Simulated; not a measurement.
Input:

```yaml
crystal:
  periodic: [false, false, false]
  atoms:
    - { symbol: In, position_ang: [2.020651, -0.838962, 0.073903] }
    - { symbol: H, position_ang: [-1.00379, -0.699995, 0.279782] }
    - { symbol: O, position_ang: [-1.594838, -0.507807, -0.483657] }
    - { symbol: O, position_ang: [0.023075, -0.115539, 1.551402] }
    - { symbol: H, position_ang: [-0.612911, -0.125417, 0.746825] }
    - { symbol: "N", position_ang: [0.798538, 0.578742, -0.977566] }
    - { symbol: H, position_ang: [-0.876921, -0.106792, -1.054237] }
    - { symbol: H, position_ang: [-0.479068, -0.490052, 2.290151] }
    - { symbol: H, position_ang: [0.634312, 1.471775, -0.50293] }
    - { symbol: H, position_ang: [1.090952, 0.834047, -1.923674] }
basis:
  gaussian: { orbitals: def2-SVP }
hamiltonian:
  xc: b3lyp
  dispersion: d4
relax:
  f_tol: 0.03
  max_steps: 50
```

Run as:

```bash
$ dft run input.yaml --threads 2 --pin off --max-ram 3072MiB --backend cpu --events-out ev --progress --plain --runs-dir out
```

Hardware: 2 threads of Arm Neoverse V2, with other jobs on the host.

Task: Roughly how long does this run take, and how much memory?

Result: 30 s, with a peak of 0.22 GiB, for 13 ionic steps.
